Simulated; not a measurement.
The numbers below are computed, except where a source is named.
Gd56+, configuration [He] 2s2 2p4 (the NIST ground configuration). Level of theory: Dirac Kohn-Sham, PBE, spin-unpolarised, spherical densities, point nucleus; open shells are shared between the two j in proportion to 2j + 1 (a radial shooting solver on a logarithmic mesh with Libxc functionals).

Unscreened Slater integrals over Kohn-Sham orbitals (hartree). Large and small components are both included.

\begin{tabular}{lr}
integral & value \\ \hline
F0(2p3/2,2p3/2) & 11.197 \\
F2(2p3/2,2p3/2) & 5.3566 \\
F0(2p3/2,2p1/2) & 11.649 \\
G2(2p3/2,2p1/2) & 5.2609 \\
F0(2p3/2,2s1/2) & 10.485 \\
G1(2p3/2,2s1/2) & 5.8901 \\
F0(2p3/2,1s1/2) & 15.164 \\
G1(2p3/2,1s1/2) & 2.7475 \\
F0(2p1/2,2p1/2) & 12.179 \\
F0(2p1/2,2s1/2) & 10.847 \\
G1(2p1/2,2s1/2) & 5.7321 \\
F0(2p1/2,1s1/2) & 16.731 \\
G1(2p1/2,1s1/2) & 3.0170 \\
F0(2s1/2,2s1/2) & 10.044 \\
F0(2s1/2,1s1/2) & 14.359 \\
G0(2s1/2,1s1/2) & 1.6358 \\
F0(1s1/2,1s1/2) & 43.315 \\
\end{tabular}

Run time: the calculation behind this took 0.03 s on one thread (processor not recorded).
